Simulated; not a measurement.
`[SiH3]C[CH2][GaH2]`. Charge 0, multiplicity 1. The structure was optimised at the PBE0-D4/def2-TZVP level. It is one conformer, not always the lowest.

```xyz
13

Si    0.361   -0.134    1.534
C     0.526    1.080    0.126
C     0.436    0.247   -1.162
Ga   -1.192   -0.905   -1.048
H    -0.798   -1.025    1.119
H     1.536   -1.036    1.645
H     0.025    0.420    2.871
H    -0.312    1.782    0.189
H     1.443    1.675    0.196
H     0.381    0.890   -2.046
H     1.326   -0.378   -1.282
H    -2.562   -0.170   -0.787
H    -1.170   -2.447   -1.353
```

Q: What is the dipole moment at r2SCAN/def2-TZVPP? (Best estimate.)

A: The calculation gave: 1.76 D, with components (1.25, 1.18, 0.37) D in this frame, pointing from negative to positive charge.

Q: And with PBE, B3LYP, ωB97M-V? (Best estimate.)

A: Computed: PBE 1.75 D, B3LYP 1.72 D, ωB97M-V 1.70 D.

Q: Give the Mulliken charges with r2SCAN, B3LYP, ωB97M-V in def2-TZVPP. (Best estimate.)

A: Computed: 
| atom | r2SCAN | B3LYP | ωB97M-V |
| --- | --- | --- | --- |
| Si1 | 0.31 | 0.30 | 0.21 |
| C2 | -0.16 | -0.22 | -0.31 |
| C3 | -0.22 | -0.26 | -0.39 |
| Ga4 | 0.18 | 0.16 | 0.16 |
| H5 | -0.09 | -0.09 | -0.06 |
| H6 | -0.06 | -0.05 | -0.01 |
| H7 | -0.07 | -0.06 | -0.02 |
| H8 | 0.08 | 0.10 | 0.14 |
| H9 | 0.06 | 0.09 | 0.11 |
| H10 | 0.05 | 0.08 | 0.11 |
| H11 | 0.07 | 0.09 | 0.13 |
| H12 | -0.08 | -0.07 | -0.04 |
| H13 | -0.07 | -0.06 | -0.03 |

B3LYP here is the variant with VWN-RPA as its local correlation; programs differ in this.

Wall-clock times of runs on this molecule (13 atoms): PBE0-D4/def2-TZVPP single point, 4.8 s; B97M-V/def2-TZVPP single point, 14 s; wB97M-V/def2-TZVPP single point, 17 s; PBE0-D4/def2-TZVP relaxation, 65 s; PBE0-D4/def2-TZVP vibrational analysis, 3.8 min. They ran on 4 threads of Arm Neoverse V1. The hosts were shared, so the times are rough. The program was a development build.
